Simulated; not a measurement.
Problem. Species: Rn+. Configuration: [Xe] 4f13.5 5d10 6s2 6p5.5 (fractional occupations, a model configuration). Method: Dirac Kohn-Sham, PBE, spin-unpolarised, spherical densities, finite nucleus; open shells fill j = l - 1/2 first; Fermi nuclear charge, rms radius 5.6915 fm; computed with a radial shooting solver on a logarithmic mesh with Libxc functionals. Some entries of the table are withheld. Estimate them.

| orbital | occ. | eigenvalue (hartree) | <1/r> (bohr^-1) | r(max) (bohr) |
|---|---|---|---|---|
| 1s1/2 | 2 | -3615.253 | 109.2 | 0.009127 |
| 2s1/2 | 2 | -658.3983 | 27.24 | 0.05366 |
| 2p1/2 | 2 | -633.8406 | 27.20 | 0.03889 |
| 2p3/2 | 4 | -532.7711 | 21.08 | 0.04708 |
| 3s1/2 | 2 | -162.0953 | 9.968 | 0.1511 |
| 3p1/2 | 2 | -150.8735 | (1) | 0.1404 |
| 3p3/2 | 4 | -128.0145 | (2) | 0.1568 |
| 3d3/2 | 4 | -109.6676 | 8.175 | 0.1213 |
| 3d5/2 | 6 | -104.8821 | 7.829 | 0.1257 |
| 4s1/2 | 2 | -39.20495 | 4.259 | 0.3379 |
| 4p1/2 | 2 | -34.24298 | 4.151 | 0.3345 |
| 4p3/2 | 4 | -28.47468 | 3.597 | 0.3671 |
| 4d3/2 | 4 | (3) | 3.410 | 0.3565 |
| 4d5/2 | 6 | (4) | 3.289 | 0.3661 |
| 4f5/2 | 6 | -8.82278 | 2.990 | 0.3177 |
| 4f7/2 | 7.5 | -8.56072 | 2.944 | 0.3220 |
| 5s1/2 | 2 | -7.91984 | 1.834 | 0.7181 |
| 5p1/2 | 2 | -6.10673 | 1.720 | 0.7453 |
| 5p3/2 | 4 | -4.88035 | 1.516 | 0.8179 |
| 5d3/2 | 4 | -2.26060 | 1.271 | 0.9109 |
| 5d5/2 | 6 | -2.09124 | 1.226 | 0.9369 |
| 6s1/2 | 2 | -1.16497 | 0.7210 | 1.622 |
| 6p1/2 | 2 | -0.72122 | 0.6133 | 1.829 |
| 6p3/2 | 3.5 | -0.56768 | 0.5335 | 2.056 |

Solution. 
(1) 3p1/2 <1/r> (bohr^-1): 9.881
(2) 3p3/2 <1/r> (bohr^-1): 8.274
(3) 4d3/2 eigenvalue (hartree): -20.41350
(4) 4d5/2 eigenvalue (hartree): -19.33609

Cost: the run behind this took 0.19 s of wall time on one thread (processor not recorded).
